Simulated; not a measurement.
The numbers below are computed, except where a source is named.
Db+, 104 electrons, occupied as [Rn] 5f14 6d2 7s2. Level of theory: non-relativistic Kohn-Sham, LB94 model potential, spin-polarised, spherical densities, point nucleus; open shells are filled with parallel spins first (spin-orbit coupling, left out, can overturn this in heavy ions); relativity is left out, which matters for an element this heavy (a radial shooting solver on a logarithmic mesh with Libxc functionals).

Normalised radial functions P(r) = r R(r), r in bohr:

r,6p up,6d up
0.0006567,0.0005,0.0000
0.001061,0.0013,0.0000
0.001701,0.0033,0.0000
0.00275,0.0081,0.0001
0.004444,0.0193,0.0005
0.007124,0.0430,0.0018
0.01151,0.0879,0.0065
0.01861,0.1516,0.0216
0.03007,0.1868,0.0610
0.04821,0.0821,0.1317
0.0779,-0.1838,0.1771
0.1259,-0.1863,0.0322
0.2018,0.2859,-0.2278
0.3262,0.0804,-0.0403
0.5271,-0.5176,0.3645
0.8519,0.3373,-0.0603
1.366,0.9729,-0.7036
2.207,0.4851,-0.6877
3.567,0.0680,-0.2746
5.719,0.0020,-0.0420
9.242,0.0000,-0.0013

6p up: eigenvalue -48.312 eV, 4 radial nodes at r = 0.0567, 0.154, 0.342, 0.745 bohr, <r> = 1.50 bohr, 90 % of the charge inside 2.15 bohr. 6d up: eigenvalue -19.216 eV, 3 radial nodes at r = 0.133, 0.339, 0.820 bohr, <r> = 2.05 bohr, 90 % of the charge inside 3.08 bohr.

Timing: the run behind this took 0.38 s (wall time) on one thread (processor not recorded).
